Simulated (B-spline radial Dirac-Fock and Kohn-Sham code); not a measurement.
# Binding energies of Rn⁵⁷⁺ at several levels of theory

System: the Rn⁵⁷⁺ ion, [Ar] 3d10 4s1.

The density-functional columns are spherical, spin-unpolarised Dirac-Kohn-Sham results without Breit or QED terms: −ε is minus the orbital energy of the initial state and ΔSCF the difference of two total energies. The reference in the last column comes from relaxed Dirac-Fock hole states (ΔSCF) with Breit and QED corrections and a finite nucleus. All numbers are from a radial finite-basis atomic code, in eV; a selection of levels is shown. For the 1s level of heavy atoms much of the gap between ΔSCF and the reference is the Breit and QED part, -581.1 eV here; for other levels the error of the functional can be larger.

```
level    LDA −ε  LDA ΔSCF  Dirac-Fock
    K  101685.6  102419.6    101843.0
   L1   21211.8   21382.5     21421.3
   L2   20568.8   20780.2     20715.1
   L3   17805.8   17983.5     17980.7
   M2    7245.8    7321.8      7343.3
   M3    6590.5    6659.8      6687.7
   M4    6138.7    6218.5      6212.1
   M5    5998.7    6076.2      6074.9
   N1    3754.4    3789.2      3776.0
```

For the outermost level NIST gives 3777 ± 3 eV (semi-empirical); the differences from it are LDA −ε -22.61, LDA ΔSCF +12.18, Dirac-Fock -1.00 eV.

Values without a named source are computed, but for edge energies of neutral atoms, which are taken from tables.
